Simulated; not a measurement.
Reactions of C2H8BN, SMILES `BCCN`.

Computed with an electronic-structure code on PBE0-D4/def2-TZVP structures; ΔE is electronic, products minus reactants. CCSD(T)/CBS is the MP2 limit (def2-TZVPP, def2-QZVPP) plus CCSD(T) − MP2 in def2-TZVPP, frozen cores. This one scheme is used for every species. DFT in def2-TZVPP. For As, Br, Ge outer-core shells are correlated without core-valence functions, which leaves a few kJ/mol of doubt a bond. Scalar relativity is left out up to krypton. Each species was taken in one conformer, which may not be the lowest. Close contacts that the SMILES don't draw, and that count in the energies: H···B 1.36 Å in `B[As](C)[SiH3]`.

```csv
reaction,r2SCAN-D4 (kcal/mol)
`BCCN` + H₂O → `NCCO` + BH₃,21.1
`BCCN` + `CBO` → `CBOCN` + `BC`,4.2
`BCCN` + `[OH][AlH][Cl]` → `BC[O][AlH][Cl]` + CH₃NH₂,14.3
`BCCN` → `BNCC`,-38.6
`BCCN` + HBr → `BCCBr` + NH₃,-6.7
`BCCN` + `C[AsH][SiH3]` → `B[As](C)[SiH3]` + `CCN`,-14.0
`BCCN` + `[BH2][AlH][OH]` → `B[O][AlH][BH2]` + `CCN`,-34.8
`BCCN` + `[F][GeH3]` → `[BH2][GeH2][F]` + `CCN`,2.4
`BCCN` + `B[NH][AlH2]` → `BC[N](B)[AlH2]` + CH₃NH₂,10.3
`BCCN` + `CN[SiH2]N` → `BN[SiH2]NC` + `CCN`,-34.2
```

Task: Give the CCSD(T)/CBS values in the same order. (Estimate.)

Result: Computed: 21.1, 5.5, 15.8, -38.2, -7.6, -11.1, -34.2, 1.6, 10.7, -34.3 kcal/mol.

Largest T1 diagnostic: 0.014, for `B[O][AlH][BH2]`.

Wall-clock times of runs on species here (2 to 14 atoms): PBE0-D4/def2-TZVPP single point (25 runs), 0.2 to 7.5 s each; PBE0-D4/def2-TZVP vibrational analysis (20 runs), 0.8 s to 4.9 min each. They ran on 2 to 4 threads of various AMD EPYC, Arm Neoverse and Intel Xeon processors (where recorded). Some hosts were shared, so the times are rough. The program was a development build.
